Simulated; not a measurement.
All-electron atom: the gold ion Au+ in [Xe] 4f14 5d8 5f2 (not the ground configuration). Method: Dirac Kohn-Sham, PBE, spin-unpolarised, spherical densities, point nucleus; open shells are shared between the two j in proportion to 2j + 1; computed with a radial shooting solver on a logarithmic mesh with Libxc functionals.

Unscreened Slater integrals over Kohn-Sham orbitals (eV). Large and small components are both included.

integral           value
F0(5f7/2,5f7/2)   3.8849
F2(5f7/2,5f7/2)   2.0137
F4(5f7/2,5f7/2)   1.3087
F6(5f7/2,5f7/2)  0.95670
F0(5f7/2,5f5/2)   3.8885
F2(5f7/2,5f5/2)   2.0142
F4(5f7/2,5f5/2)   1.3087
G2(5f7/2,5f5/2)   2.0141
G4(5f7/2,5f5/2)   1.3086
G6(5f7/2,5f5/2)  0.95657
F0(5f7/2,5d5/2)   5.0781
F2(5f7/2,5d5/2)  0.72638
F4(5f7/2,5d5/2)  0.26819
G1(5f7/2,5d5/2)  0.34929
G3(5f7/2,5d5/2)  0.20264
G5(5f7/2,5d5/2)  0.13965
F0(5f7/2,5d3/2)   5.0814
F2(5f7/2,5d3/2)  0.69175
G3(5f7/2,5d3/2)  0.18464
G5(5f7/2,5d3/2)  0.12737
F0(5f5/2,5f5/2)   3.8921
F2(5f5/2,5f5/2)   2.0146
F4(5f5/2,5f5/2)   1.3087
F0(5f5/2,5d5/2)   5.0923
F2(5f5/2,5d5/2)  0.73392
F4(5f5/2,5d5/2)  0.27264
G1(5f5/2,5d5/2)  0.35830
G3(5f5/2,5d5/2)  0.20766
G5(5f5/2,5d5/2)  0.14305
F0(5f5/2,5d3/2)   5.0957
F2(5f5/2,5d3/2)  0.69913
G1(5f5/2,5d3/2)  0.32643
G3(5f5/2,5d3/2)  0.18952
F0(5d5/2,5d5/2)   16.861
F2(5d5/2,5d5/2)   8.7974
F4(5d5/2,5d5/2)   5.8451
F0(5d5/2,5d3/2)   17.124
F2(5d5/2,5d3/2)   8.9298
G2(5d5/2,5d3/2)   8.9178
G4(5d5/2,5d3/2)   5.9282
F0(5d3/2,5d3/2)   17.403
F2(5d3/2,5d3/2)   9.0843

Run time: the run behind this took 0.18 s of wall time on one thread (processor not recorded).
